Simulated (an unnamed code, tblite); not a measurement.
Isomers of Ge3C2 (singlet), found by a short tight-binding search and relaxed with PBE-D4/def2-SVP in the unnamed code.

The xTB rows come from tblite. Correlated methods freeze 29 core orbitals; core or outer-core shells of Ge are correlated, in sets that lack core-valence functions.

Run but left out: HF/def2-TZVPP (A: restricted singlet, unstable towards broken spin symmetry).

A: At CCSD(T)/def2-TZVPP the restricted singlet (for correlated methods, its reference) is unstable: a solution with broken spin symmetry lies lower. B: The restricted singlet is unstable towards broken spin symmetry in Hartree–Fock (as tested in another run); at PBE-D4/def2-TZVP, r2SCAN-D4/def2-TZVP, B97M-V/def2-TZVP, r2SCANh-D4/def2-TZVP and others this wasn't settled. At CCSD(T)/def2-TZVPP T1 of the charge 0 singlet is large (up to 0.022), so the single-reference result is doubtful. At CCSD(T)/def2-TZVPP the restricted singlet (for correlated methods, its reference) is unstable: a solution with broken spin symmetry lies lower.

Other spin states were run for one of them alone.

A:

Cartesian coordinates in Å:
```
Ge -2.061 -1.022 -0.682
Ge 2.100 1.017 0.776
Ge 0.072 0.419 -1.279
C 0.528 0.083 0.784
C -0.639 -0.497 0.401
```

B:

```xyz
5

Ge    1.175   -0.376   -1.604
Ge   -1.057   -0.992   -0.695
Ge   -1.167    1.223    0.562
C     0.279    0.188    1.471
C     0.770   -0.043    0.266
```

Task: Estimate which lies lowest at each level, and how far above it the others are (kJ/mol).

Result: 
| level | A | B |
| --- | --- | --- |
| GFN1-xTB | 0.0 | 0.2 |
| GFN2-xTB | 0.0 | 9.6 |
| PBE-D4/def2-TZVP | 0.0 | 20.2 |
| r2SCAN-D4/def2-TZVP | 0.0 | 23.1 |
| B97M-V/def2-TZVP | 0.0 | 18.3 |
| r2SCANh-D4/def2-TZVP | 0.0 | 22.7 |
| PBE0-D4/def2-TZVP | 0.0 | 19.8 |
| MP2/def2-TZVPP | 0.0 | 46.8 |
| CCSD/def2-TZVPP | 0.0 | 21.2 |
| CCSD(T)/def2-TZVPP | 0.0 | 23.9 |
Point groups (tolerance 0.1 Å): A Cs, B not assigned. Lower isomers may exist.

Time and hardware: timed runs behind this (inputs of 5 atoms; wall time), on Intel Xeon at 2.7 GHz. Among them: r2SCAN-D4/def2-TZVP single point in the unnamed code (2 runs), 5.5 to 6 s each on 4 threads; B97M-V/def2-TZVP single point in the unnamed code (2 runs), 6.5 to 9.5 s each on 4 threads; CCSD(T)/def2-TZVPP single point in the unnamed code (2 runs), 2 to 2.5 min each on 4 threads. The times give a sense of scale, and aren't a controlled comparison. The hosts were shared, so the times are rough. The unnamed code was a development build.
